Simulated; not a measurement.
Ionisation ladder of zirconium, from Zr XXXI to Zr XXXVII. Each ion is in the ground configuration listed by NIST, and IE = E(next ion) - E(this ion). All-electron calculation, Dirac Kohn-Sham, PBE, spin-unpolarised, spherical densities, point nucleus; open shells are shared between the two j in proportion to 2j + 1. Program: a radial shooting solver on a logarithmic mesh with Libxc functionals.

species    configuration  E (hartree)  IE, Delta-SCF (eV)  -e(HOMO) (eV)   HOMO  <r> HOMO (bohr)  IE, NIST (eV)       kind  error (eV)
Zr XXXI             [Ne]  -2918.83328              3820.4         3707.4  2p3/2            0.140           3788  semi-emp.       +32.4
Zr XXXII    [He] 2s2 2p5  -2778.43444              3988.3         3873.3  2p3/2            0.138           3950  semi-emp.       +38.3
Zr XXXIII   [He] 2s2 2p4  -2631.86554              4158.5         4041.5  2p3/2            0.136           4127  semi-emp.       +31.5
Zr XXXIV    [He] 2s2 2p3  -2479.04528              4330.5         4211.9  2p3/2            0.135           4300  semi-emp.       +30.5
Zr XXXV     [He] 2s2 2p2  -2319.90161              4504.2         4384.0  2p3/2            0.133           4553  semi-emp.       -48.8
Zr XXXVI    [He] 2s2 2p1  -2154.37596              4678.9         4557.4  2p3/2            0.132           4744  semi-emp.       -65.1
Zr XXXVII       [He] 2s2  -1982.42963              5002.9         4929.9  2s1/2            0.151           4991  semi-emp.       +11.9

Reference values: NIST Atomic Spectra Database (exp. = measured, semi-emp. = semi-empirical, theory = theoretical value adopted there). The ionisation energy per charge of the ion left behind rises most, in proportion, at Zr XXXVII ([He] 2s2), from 129.97 to 135.21 eV. Against the entries that are not theoretical the mean signed error is +0.2 % and the largest -1.4 %. Spin polarisation and multiplet splitting are left out, so open shells lie too high by an amount that depends on their filling. Sharing an open shell by 2j + 1 raises it above the true ground level by a part of the spin-orbit splitting, which enters the differences from NIST.

Beside tabulated values, note that spin-unpolarised runs miss the spin-polarisation part of the exchange energy of open shells.

Cost: 8 timed runs behind this took 0.03 to 3.5 s of wall time each (median 0.04 s), on one thread (processor not recorded).
